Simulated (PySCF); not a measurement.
## Curvature of the energy in the electron number along the 6p block, charge +2

Calculated with PySCF 2.14, in aug-cc-pVTZ-PP with ECP60MDF, ECP: one orbital is emptied in steps, and each cell gives the departure of E from the straight line at half an electron, in eV (from a cubic fit). The exact functional gives zero.

```csv
species,orbital,LDA,PBE,r2SCAN,PBE0,BHandHLYP,LC-wPBE,wB97X,UHF
Tl²⁺,6s alpha,-1.16,-1.15,-1.03,-0.83,-0.56,-0.14,-0.22,0.06
Pb²⁺,6s beta,-1.20,-1.19,-1.07,-0.86,-0.57,-0.15,-0.26,0.08
Bi²⁺,6p alpha,-1.04,-1.01,-0.92,-0.74,-0.51,-0.08,-0.19,0.07
Po²⁺,6p alpha,-1.11,-1.08,-0.99,-0.78,-0.53,-0.11,-0.20,0.08
At²⁺,6p alpha,-1.17,-1.14,-1.05,-0.83,-0.55,-0.14,-0.23,0.10
Rn²⁺,6p beta,-1.16,-1.12,-1.00,-0.81,-0.54,-0.11,-0.30,0.15
```

Question: How does the mean departure depend on the functional?

Answer: LDA -1.14 eV; PBE -1.11 eV; r2SCAN -1.01 eV; PBE0 -0.81 eV; BHandHLYP -0.54 eV; LC-wPBE -0.12 eV; wB97X -0.23 eV; UHF 0.09 eV. Semilocal functionals are convex (delocalisation error), Hartree-Fock is concave or straight, and exact exchange removes curvature roughly in proportion to its share, so among the functionals the range-separated hybrids usually come closest to zero.

No spin-orbit coupling is included.

Timing: 40 of the runs behind this (PySCF) took 0.33 to 15 s of wall time each (median 4.2 s), on one thread of various Arm Neoverse and Intel Xeon processors. The hosts were shared, so the times are rough.
